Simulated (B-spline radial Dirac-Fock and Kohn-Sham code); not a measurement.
Energy-loss ionisation edge M4 (3d3/2) of Hs

System: neutral hassium, 1s2 2s2 2p6 3s2 3p6 3d10 4s2 4p6 4d10 4f14 5s2 5p6 5d10 5f14 6s2 6p6 6d6 7s2 (predicted ground configuration). Level of theory: the first Born approximation with generalised oscillator strengths from a Dirac-Hartree-Slater potential (longitudinal and transverse terms; continuum final states only, so no white lines or fine structure); a radial finite-basis atomic code. The edge is taken at 5963.5 eV (orbital energy of the model).

Input of the calculation (task.json; shells as n, l, electrons):

```json
{"items": [{
  "Z": 108,
  "q": 0,
  "cfg": [[1, 0, 2], [2, 0, 2], [2, 1, 6], [3, 0, 2], [3, 1, 6], [3, 2, 10], [4, 0, 2], [4, 1, 6], [4, 2, 10], [4, 3, 14], [5, 0, 2], [5, 1, 6], [5, 2, 10], [5, 3, 14], [6, 0, 2], [6, 1, 6], [6, 2, 6], [7, 0, 2]],
  "A": 269,
  "rrms": 5.9666,
  "do": "eels",
  "beams": [[60, 10], [60, 20], [60, 50], [80, 50], [100, 100], [120, 5], [120, 10], [120, 20], [120, 50], [200, 5], [200, 10], [200, 20], [200, 100], [300, 10]]
}]}
```

Command: `python xray2_run.py task.json out`

Generalised oscillator strength df/dE of the whole subshell in 10⁻³ per eV, against momentum transfer:

| q (1/a₀) | 50 eV above | 65 eV above | 125 eV above | 200 eV above |
| --- | --- | --- | --- | --- |
| 0.0400 | 0.853 | 0.888 | 0.894 | 0.869 |
| 0.0695 | 0.853 | 0.888 | 0.894 | 0.869 |
| 0.121 | 0.853 | 0.888 | 0.894 | 0.869 |
| 0.210 | 0.853 | 0.888 | 0.894 | 0.869 |
| 0.365 | 0.853 | 0.888 | 0.894 | 0.869 |
| 0.634 | 0.852 | 0.887 | 0.894 | 0.869 |
| 1.10 | 0.850 | 0.885 | 0.892 | 0.868 |
| 1.91 | 0.844 | 0.879 | 0.889 | 0.865 |
| 3.33 | 0.825 | 0.861 | 0.876 | 0.855 |
| 5.78 | 0.769 | 0.803 | 0.830 | 0.816 |
| 10.0 | 0.603 | 0.630 | 0.666 | 0.664 |
| 17.5 | 0.266 | 0.277 | 0.294 | 0.299 |
| 30.3 | 0.0410 | 0.0422 | 0.0444 | 0.0452 |

As q goes to zero the values tend to the optical oscillator strength. At 200 eV above the edge the largest value on this grid is at q = 0.0400 per a₀; a free electron at rest would take up the loss of 6163 eV at q = 21.3 per a₀, where the Bethe ridge forms once the loss is well above the edge energy.
